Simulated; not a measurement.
Reactions of FH$_{6}$PSi$_{2}$, SMILES `F[SiH]([SiH3])P`.

Isolated molecules relaxed with PBE0-D4/def2-TZVP; ΔE leaves out vibrations. CBS: MP2 limit from def2 TZ/QZ plus the TZ coupled-cluster correction, frozen cores. This one scheme is used for every species. DFT in def2-TZVPP. B3LYP here is the variant with VWN-RPA as its local correlation; programs differ in this. def2 core potentials past Kr. For Br, Ga, Sn outer-core shells are correlated without core-valence functions, which leaves a few kJ/mol of doubt a bond. Scalar relativity is left out up to krypton. Each species was taken in one conformer, which may not be the lowest.

| reaction | MP2/CBS(def2) (kcal/mol) | B2PLYP (kcal/mol) | B3LYP-D4 (kcal/mol) | CCSD(T)/CBS(def2) (kcal/mol) |
| --- | --- | --- | --- | --- |
| `F[SiH]([SiH3])P` + `[OH][Sn][Cl]` → `[SiH3][O][Sn][Cl]` + `F[SiH2]P` | -29.2 | -28.0 | -26.7 | -27.2 |
| `F[SiH]([SiH3])P` + `CC[SiH3]` → `CC[SiH2]P` + `F[SiH2][SiH3]` | 0.4 | 0.9 | 1.0 | 0.6 |
| `F[SiH]([SiH3])P` + `[PH2][GaH2]` → `P[PH][GaH2]` + `F[SiH2][SiH3]` | 3.3 | 6.2 | 6.6 | 4.7 |
| `F[SiH]([SiH3])P` + `[OH][AlH][CH2]F` → `F[CH2][AlH][O][SiH3]` + `F[SiH2]P` | -27.4 | -27.0 | -25.3 | -25.8 |
| `F[SiH]([SiH3])P` + `C=C(N)Br` → `C=C(Br)N[SiH3]` + `F[SiH2]P` | -14.7 | -12.7 | -11.5 | -12.5 |
| `F[SiH]([SiH3])P` → `F[SiH2]P` + `[SiH2]` | 59.5 | 54.5 | 55.9 | 56.1 |
| `F[SiH]([SiH3])P` + CH₄ → `C[SiH](F)P` + SiH₄ | -2.5 | -1.7 | -0.4 | -1.4 |
| `F[SiH]([SiH3])P` + H₂ → `F[SiH2]P` + SiH₄ | -5.1 | -7.1 | -4.8 | -5.1 |
| `F[SiH]([SiH3])P` + CH₃SH → `CS[SiH](F)[SiH3]` + PH₃ | -12.1 | -11.3 | -11.3 | -11.2 |
| `F[SiH]([SiH3])P` + `C[SiH2]O` → `C[SiH2]O[SiH3]` + `F[SiH2]P` | -27.4 | -26.9 | -25.4 | -25.7 |

Largest T1 diagnostic: 0.017, for `[OH][Sn][Cl]`.

Wall times of runs on species here (2 to 13 atoms): PBE0-D4/def2-TZVPP single point (23 runs), 0.05 to 8 s each; PBE0-D4/def2-TZVP vibrational analysis (20 runs), 0.15 s to 6.1 min each. They ran on 2 to 4 threads of various Arm Neoverse and Intel Xeon processors (where recorded). Some hosts were shared with other jobs. The program was a development build.
